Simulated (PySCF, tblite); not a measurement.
Isomers of C2H5FNSi (doublet state), one GFN2-xTB conformer each. Single-point energies are computed at B3LYP/pcH-1 (PySCF, gas phase, no added dispersion term), electronic only. GFN2-xTB treats the open shell by occupation alone, and not every SCF solution was tested for stability.

Question: Rank them by B3LYP/pcH-1 energy, lowest first (kJ/mol).
A. `[CH2:1]=[CH:2][Si:3]([NH2:4])[F:5]` (doublet state) with C1–C2–Si3–N4 -31°, C2–Si3–N4–H 54° and -94°
B. `[CH2:1]=[CH:2][Si@@H:3]([NH:4])[F:5]` (doublet state) with C1–C2–Si3–N4 -119°, C2–Si3–N4–H 107°

Answer: A (0.0), B (86.6).

GFN2-xTB itself gives, in the same order: 0.0, 46.9. Both levels put the same isomer lowest.

What happens when harmonic zero-point energies from GFN2-xTB frequencies are added?

```tsv
SMILES	ZPE (kJ/mol)	electronic (kJ/mol)	with ZPE (kJ/mol)
C=C[Si](N)F	179.4	0.0	0.0
C=C[Si@@H]([NH])F	168.6	86.6	75.7
```

The zero-point energies span 10.8 kJ/mol. The order is unchanged.

As an exercise, what shares would exp(−E/RT) give at 2000 K from these electronic energies alone (no entropy, no degeneracies)?

RT = 16.629 kJ/mol: C=C[Si](N)F 99.5 %, C=C[Si@@H]([NH])F 0.5 %.

Wall times with 10 atoms in the input: PySCF (2 runs), 27 to 62 s each. They ran on one thread of Arm Neoverse V1 or Intel Xeon at 2.5 GHz. Each time covers all that its run computed. The hosts were shared with other jobs.
